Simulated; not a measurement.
Reaction (ligand exchange at a B–C bond): `C[SiH2]CB(F)F` + H₂Se → `FB(F)[SeH]` + `C[SiH2]C`

Gas-phase electronic energies from the program, PBE0-D4/def2-TZVP geometries. CCSD(T)/CBS adds triple-zeta CCSD(T) − MP2 to the extrapolated MP2 energy (def2 sets, frozen cores). Functionals use def2-TZVPP. B3LYP here is the variant with VWN-RPA as its local correlation; programs differ in this. For Se outer-core shells are correlated without core-valence functions, which leaves a few kJ/mol of doubt a bond. Scalar relativity is left out up to krypton. One conformer a species, not always the lowest.

```csv
level,ΔE (kcal/mol)
B3LYP-D4,-7.0
r2SCAN,-7.8
```

(1) What does CCSD(T)/CBS give? (Best estimate.)

Largest T1 diagnostic among the species: 0.012.

## Answers

(1) Computed: -7.1 kcal/mol. The listed levels differ from it by 0.1, -0.7 kcal/mol.

CCSD(T)/CBS has its own doubt, a few kJ/mol and more with outer-core shells, so smaller differences from it don't rank the levels.

Wall-clock times of runs on species here: PBE0-D4/def2-TZVP vibrational analysis (3 runs), 4.5 to 87 s each. They ran on 2 threads of AMD EPYC 7R13 (where recorded). Some shared hosts; development build.
